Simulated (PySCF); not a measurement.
Two-component Hartree-Fock for Sg⁹⁵⁺ (seaborgium, charge +95)

Start: [Ne] 3s1; 3s1/2 filled at m_j = +1/2. Calculated with PySCF 2.14 in an even-tempered Gaussian basis (17 s from 46 bohr⁻², ratio 2.4; 15 p from 60 bohr⁻², ratio 2.4; 4 d from 190 bohr⁻², ratio 2.6; 4 f from 280 bohr⁻², ratio 2.6): generalised Hartree-Fock with the X2C-1e Hamiltonian and a Gaussian nucleus; one run each with spin-orbit coupling (SO) switched off, then screened by Boettger's factors.

```tsv
spinor shell	electrons	ε, spin-free (eV)	ε, screened SO (eV)	weight of nominal j (screened SO)	rms radius, screened SO (bohr)
1s1/2	2	-176856.8	-176703.8	1.000	0.0120
2s1/2	2	-43342.2	-43302.8	1.000	0.0485
2p1/2	2	-36171.5	-42419.2	1.000	0.0399
3s1/2	1	-17567.0	-17559.7	1.000	0.118
```

**Question.** Where does 2p3/2 lie, and what is the 2p spin-orbit splitting (screened SO)?

**Answer.** At -34259.3 eV, 8159.8 eV above 2p1/2.

| quantity | spin-free | screened SO |
| --- | --- | --- |
| E (hartree) | -26033.25125 | -26216.61072 |
| M_J | 1/2 | 1/2 |
| ⟨J²⟩ | 0.750 | 0.750 |
| ⟨L²⟩ | 0.000 | 0.201 |
| ⟨S²⟩ | 0.750 | 0.952 |

Each row is a mean over spinors that exchange with the open shell spreads, by up to 41.161 eV (1s1/2).

Breit and QED terms are absent; they matter most for the inner s and p1/2 levels.

Densities and radii are taken from the X2C orbitals without a picture-change correction, which distorts them close to the nucleus.

Without spin-orbit coupling the j labels of p, d and f shells carry no meaning; the spin-free column gives the mean over the occupied spinors of each nl shell.
